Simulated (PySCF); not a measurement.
## Identify the compound

An unknown has the formula C₃H₉NSi. Its calculated NMR data are:

1H NMR (500 MHz, computed): δ 8.71 (q, 1H), 5.24 (q, 2H), 2.02 (d, 3H), 0.27 (t, 3H).

13C{1H} NMR (computed): δ 177.2 (CH), 29.4 (CH3), -3.5 (CH3).

PySCF 2.14.0 with density-fitted response routines calculation with structure optimised with GFN2-xTB and shielding tensors at PBE0/pcSseg-1 (GIAO); one averaged value for each set of equivalent atoms, no relativistic terms, single conformer, no solvent model.

Chemical shifts δ = σref − σ; TMS for 1H (σ = 31.72 ppm) and 13C (σ = 186.93 ppm), all at this level.

Which of these isomers gave the spectra?
A. C/C=N\[SiH2]C
B. C=N[SiH2]CC
C. N[SiH]1CCC1
D. CC(C)=N[SiH3]
E. CN1CC[SiH2]1

Results:

A. 

The formula gives 1 degree of unsaturation (no ring in the answer). 3 carbon signals for 3 carbons: no two carbons are equivalent. Carbon types of the structure: 1 × CH, 2 × CH3, leaving 2 H on heteroatoms. δC 177.2: C=N carbon. δC 29.4: methyl carbon; a saturated carbon with 1 carbon neighbour and no heteroatom attached. δC -3.5: methyl carbon bonded to Si; an electropositive neighbour leaves it electron-rich and shielded. δH 8.71: hydrogen on a C=N carbon. δH 0.27: hydrogen on a methyl carbon bonded to Si; an electropositive neighbour shields it, as in TMS itself.

The others: CC(C)=N[SiH3] would give 3 signals for carbon-bound and other non-exchanging H, not 4; C=N[SiH2]CC would give 5 signals for carbon-bound and other non-exchanging H, not 4; N[SiH]1CCC1 would give 2 carbon signals, not 3; CN1CC[SiH2]1 has carbons computed at 55.9, 37.6, 7.3, with a different DEPT pattern.

Shifts are as computed. Against solution values, carbons near 30 ppm lie about +3 ppm off and those near 130 ppm about +5 ppm. Of 1211 compounds with measured shifts, 218 miss one by over three times the rms of a fit or turn the order of signals round; such compounds aren't used in these exercises. No couplings were computed; multiplicities are counted from neighbouring protons, with m where these are inequivalent, close in shift, in a saturated or five-membered ring or joined by F or P, and br s for small geminal =CH2 splittings.

Cost: 5 timed runs behind this (PBE0/pcSseg-1 NMR shielding; inputs of 14 atoms) took 8.9 to 20 s of wall time each (median 14 s), on one thread of Arm Neoverse V1 or Arm Neoverse V2 (where recorded). Some hosts were shared with other jobs.
